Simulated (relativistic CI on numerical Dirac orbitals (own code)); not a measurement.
# Radial parameters of Sg LIV

Calculated at this level of theory: Dirac-Coulomb-Breit CI, orbitals from a KLI potential per configuration, model QED, unscaled Slater integrals (own radial code, finite nucleus).

Slater integrals F^k, G^k are unscaled and averaged over j, outside the closed core [Ar] 3d10 4p6 4d10; ζ comes from projecting the Hamiltonian with its Breit term on Σ l·s of the shell.

- 4s2 4f7: F^2(4f,4f) = 425880, F^4(4f,4f) = 279350, F^6(4f,4f) = 204880, ζ(4f) = 71087 cm⁻¹; <r>(4f) = 0.2499, <r^2>(4f) = 0.07089 (bohr units).
- 4s2 4f6 5s: F^2(4f,4f) = 428220, F^4(4f,4f) = 280980, F^6(4f,4f) = 206100, ζ(4f) = 71999, G^3(4f,5s) = 58369 cm⁻¹; <r>(4f) = 0.2487, <r^2>(4f) = 0.07022, <r>(5s) = 0.4373, <r^2>(5s) = 0.214 (bohr units).
- 4s2 4f5 5s2: F^2(4f,4f) = 430690, F^4(4f,4f) = 282700, F^6(4f,4f) = 207390, ζ(4f) = 72917 cm⁻¹; <r>(4f) = 0.2475, <r^2>(4f) = 0.06951 (bohr units).

Averages of the first 6 configurations, taken without configuration mixing, which lowers the lowest level and can move excited configurations by several eV; other configurations of the list can lie among them:

| Configuration | Parity | States | Average energy above the lowest level (eV) |
| --- | --- | --- | --- |
| 4s2 4f7 | odd | 3432 | 106.4 |
| 4s2 4f6 5s | even | 6006 | 631.6 |
| 4s2 4f5 5s2 | odd | 2002 | 1174.7 |
| 4s 4f8 | even | 6006 | 1783.8 |
| 4f9 | odd | 2002 | 3465.8 |
| 4f7 5s2 | odd | 3432 | 4537.4 |

The calculation behind this took 0.95 s of wall time on one thread (processor not recorded).
